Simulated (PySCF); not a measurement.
# [TcNCl4]2-, [Cl4NTc]2-: shieldings with and without spin–orbit coupling

Geometry (Å), atoms numbered from 1 in this order:
```xyz
6

Tc    0.0001   -0.0002    0.0759
N     0.0021   -0.0056    1.7745
Cl    2.2691    0.0157   -0.4654
Cl   -0.0135    2.2709   -0.4556
Cl   -2.2703   -0.0128   -0.4600
Cl    0.0126   -2.2681   -0.4694
```

Total charge -2.

[PySCF integrals, density fitting: GIAO shieldings; PBE/pcSseg-1 (x2c-TZVPall-2c with s functions decontracted on Tc), IEF-PCM water, finite nuclei, GFN2-xTB geometry] The geometry comes from tight binding, so the shape of the complex may be an artefact.

Isotropic shieldings, scalar-relativistic X2C:
```csv
atoms,σ (ppm)
Tc1,-4390
N2,-580.8
```

Q: What does spin–orbit coupling add to each value?

A: 
```csv
atoms,place against the nearest atom past Zn,spin change,"σ, full (ppm)"
Tc1,itself,+469,-3921
N2,bonded,+6.9,-573.8
```

Spin change: spin–orbit X2C less spin-free X2C; at a heavy nucleus it also holds the spin-dependent field terms, which shield all compounds of the element alike (a few ppm at F already).

Q: How much does spin–orbit coupling lower the total energy, and what happens to the HOMO–LUMO gap?

A: With screened-nuclear spin–orbit coupling the energy falls by 8.4 eV, nearly all of it in the cores of the heavy atoms; the gap goes from 2.03 to 1.99 eV.

Time and hardware: of two timed runs behind this (inputs of 6 atoms), the shorter took 27 s of wall time and the longer 84 s, on one thread of AMD EPYC 7R43. The hosts were shared with other jobs, which can slow a run.
